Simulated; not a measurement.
These are the eigenvalues of the occupied orbitals of an atom or ion with whole-number occupations (hartree). Calculated with a radial shooting solver on a logarithmic mesh with Libxc functionals: Dirac Kohn-Sham, BLYP, spin-unpolarised, spherical densities, finite nucleus; Fermi nuclear charge, rms radius of each element as measured or else 0.836 A^(1/3) + 0.57 fm.

1s1/2: -4636.967
2s1/2: -908.5141
2p1/2: -879.6717
2p3/2: -714.2988
3s1/2: -259.8746
3p1/2: -246.5032
3p3/2: -207.9292
3d3/2: -186.6274
3d5/2: -178.9184
4s1/2: -94.32509
4p1/2: -88.16933
4p3/2: -77.68126
4d3/2: -67.84304
4d5/2: -65.89424
4f5/2: -52.99160
4f7/2: -52.45001
5s1/2: -46.22792

Which element is it, and in what charge state? The configuration may be excited. Open shells, if any, fill j = l - 1/2 first.

Answer. Z = 95, americium, charge +34: Am34+ in [Kr] 4d10 4f14 5s1. The list shows which subshells hold electrons but not how many an open one holds; the 1s level, -4637 hartree, gives Z - s = 96.3 by -(Z - s)^2/2, which with screening and relativity narrows Z to a few neighbours, and the depths of the outer levels then fix element, charge and occupations together.

The run behind this took 0.13 s (wall time) on one thread (processor not recorded).
